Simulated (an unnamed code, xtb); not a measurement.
# Ranking isomers of C3H8AlBF2

3 gas-phase structures of C3H8AlBF2, from a drawn sample of its isomers (lower ones may exist). Each was relaxed with GFN2-xTB; where two conformers were screened, the lower at r2SCAN-D4/def2-SVP is listed:

A. a singlet given by its coordinates
B. a singlet given by its coordinates
C. `FB(F)CC[CH2][AlH2]`, a singlet

A (Å):

```yaml
atoms:
  - { symbol: C, position_ang: [0.4657, -0.5747, -0.7673] }
  - { symbol: C, position_ang: [0.1498, -1.1335, -2.1405] }
  - { symbol: C, position_ang: [-0.2216, 0.7470, -0.4866] }
  - { symbol: Al, position_ang: [2.5739, -0.3960, -0.5161] }
  - { symbol: B, position_ang: [0.9200, -1.4876, 0.3709] }
  - { symbol: F, position_ang: [3.5959, -1.1848, -1.5482] }
  - { symbol: F, position_ang: [3.2195, 0.8694, 0.3299] }
  - { symbol: H, position_ang: [0.8846, -1.0868, 1.4799] }
  - { symbol: H, position_ang: [1.1812, -2.6139, 0.1325] }
  - { symbol: H, position_ang: [-0.8641, -1.5365, -2.1344] }
  - { symbol: H, position_ang: [0.8303, -1.9450, -2.3949] }
  - { symbol: H, position_ang: [0.1999, -0.3731, -2.9196] }
  - { symbol: H, position_ang: [-1.2747, 0.5606, -0.2714] }
  - { symbol: H, position_ang: [-0.1715, 1.4286, -1.3353] }
  - { symbol: H, position_ang: [0.2156, 1.2347, 0.3838] }
```

Close contacts (Å): C1–C2 1.52, C1–C3 1.52, C1–Al4 2.13, C1–B5 1.53, Al4–B5 2.17, Al4–F6 1.65, Al4–F7 1.65, C2–H10 1.09, C2–H11 1.09, C2–H12 1.09, C3–H13 1.09, C3–H14 1.09, C3–H15 1.09, B5–H8 1.18, B5–H9 1.18.

B (Å):

```xyz
15

C    -0.6526   -0.9990    0.4728
C     0.6334   -0.4661   -0.1764
C     1.2185   -1.5459   -1.1438
Al    0.7638    1.3152   -1.1866
B     2.3498   -0.8905   -1.9814
F     2.2854    0.4638   -2.1275
F     3.3841   -1.4139   -2.5817
H    -1.0106   -0.2984    1.2248
H    -0.4858   -1.9634    0.9560
H    -1.4374   -1.1223   -0.2712
H     1.3745   -0.3757    0.6466
H     1.5974    2.4670   -0.5639
H    -0.1055    1.5357   -2.4590
H     0.4145   -1.8497   -1.8250
H     1.5139   -2.4580   -0.6161
```

Close contacts (Å): C1–C2 1.54, C2–C3 1.56, C2–Al4 2.05, C3–B5 1.55, Al4–F6 1.98, B5–F6 1.36, B5–F7 1.31, C1–H8 1.09, C1–H9 1.09, C1–H10 1.09, C2–H11 1.11, C3–H14 1.10, C3–H15 1.09, Al4–H12 1.55, Al4–H13 1.56.

Question: Make a reasoned guess at their ranking by r2SCAN-D4/def2-SVP single-point energy.

Answer: Calculated order at r2SCAN-D4/def2-SVP: A (0.0), B (12.3), C (16.6) kcal/mol.

Energies above the lowest of each column, in kcal/mol; the last columns are at PBE0-D3(BJ)/def2-SVP geometries:

| structure | GFN2-xTB | HF/STO-3G | r2SCAN-D4/def2-SVP | PBE0-D3(BJ)/def2-SVP | CCSD(T)/def2-SVP + ΔMP2/def2-TZVPP |
| --- | --- | --- | --- | --- | --- |
| A | 0.0 | 56.2 | 0.0 | 0.0 | 0.0 |
| B | 42.8 | 0.0 | 12.3 | 11.9 | 22.3 |
| C | 52.2 | 20.6 | 16.6 | 15.7 | 24.6 |

CCSD(T)/def2-SVP + ΔMP2/def2-TZVPP puts A lowest; HF/STO-3G picks B. Flexible structures stand in one conformer each, not always the lowest. The ΔMP2 step shifts differences by up to 8.6 kcal/mol, which makes them less sure. ΔMP2 is the change of the MP2 energy from the smaller to the larger basis.

Programs: unnamed code, xtb 6.7.1.

Wall-clock times with 15 atoms in the input: unnamed code (15 runs), 0.18 to 63 s each. They ran on 4 threads of Arm Neoverse V1. The hosts were shared, so the times are rough. The unnamed code was a development build.
